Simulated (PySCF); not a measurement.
A side-by-side comparison of computed properties.

First species: C6H6F2.
SMILES with atom numbers: `[F:1][C:2]1=[CH:3][CH2:4][CH:5]=[CH:6][C@@H:7]1[F:8]` (hydrogens: H9 on C3; H10, H11 on C4; H12 on C5; H13 on C6; H14 on C7)

Cartesian coordinates in Å at the GFN2-xTB level; atoms count from 1:
```
atom  x, y, z in Å
F1     0.4028    2.6189   -0.5988
C2     0.1770    1.3344   -0.2400
C3    -0.9577    0.9870    0.3424
C4    -1.2581   -0.4306    0.6959
C5    -0.2905   -1.3934    0.0902
C6     0.8342   -1.0316   -0.5049
C7     1.2930    0.3936   -0.5693
F8     2.3318    0.5652    0.3553
H9    -1.7083    1.7326    0.5563
H10   -2.2751   -0.6761    0.3740
H11   -1.2438   -0.5487    1.7859
H12   -0.5619   -2.4377    0.1511
H13    1.5146   -1.7598   -0.9195
H14    1.7413    0.6455   -1.5406
```

Second species: N-methylpyrrolidin-2-one, C5H9NO.
SMILES with atom numbers: `[CH3:1][N:2]1[CH2:3][CH2:4][CH2:5][C:6]1=[O:7]` (hydrogens: H8, H9, H10 on C1; H11, H12 on C3; H13, H14 on C4; H15, H16 on C5)

Levels: CAM-B3LYP/def2-SVPD for HOMO energy, LUMO energy, HOMO–LUMO gap and static isotropic polarisability; TDDFT CAM-B3LYP/def2-SVPD for lowest singlet excitation; TDA CAM-B3LYP/def2-SVPD for lowest triplet excitation (Tamm–Dancoff). Geometries: GFN2-xTB. Each structure is a single optimised conformer of the isolated species, non-relativistic unless stated; the electronic structure was computed with PySCF and density fitting.

(1) Which has the higher static isotropic polarisability?

(2) Which of the two has the higher LUMO energy, and by how much?

(3) Which of the two has the higher HOMO–LUMO gap, and by how much?

(4) Which of the two has the higher HOMO energy, and by how much?

(5) Which of the two has the higher S1 energy, and by how much?

(6) Which of the two has the higher T1 energy, and by how much?

Results:

(1) The second: 68.1 au against 67.6 au, a difference of 0.5 au.

(2) The second: 1.11 eV against 0.60 eV, a difference of 0.51 eV.

(3) The first: 9.59 eV against 9.46 eV, a difference of 0.13 eV.

(4) The second: -8.35 eV against -8.99 eV, a difference of 0.64 eV.

(5) The first: 6.54 eV against 5.90 eV, a difference of 0.64 eV.

(6) The second: 5.34 eV against 4.31 eV, a difference of 1.03 eV.

On the first: No computed singlet falls in the visible range (750 to 380 nm, 1.65 to 3.26 eV); S1 lies 3.28 eV above its blue end. The polarisability is 10.02 Å³ as a volume (1 au = 0.148185 Å³), or 1.13 au for each of the 60 electrons.

On the second: No computed singlet falls in the visible range (750 to 380 nm, 1.65 to 3.26 eV); S1 lies 2.64 eV above its blue end. The vertical singlet–triplet gap S1 − T1 is 0.56 eV (TDDFT singlet less Tamm–Dancoff triplet).

Time and hardware: of two timed runs behind this (TDDFT CAM-B3LYP/def2-SVPD; inputs of 14 to 16 atoms), the shorter took 35 s of wall time and the longer 46 s, on one thread (processor not recorded).
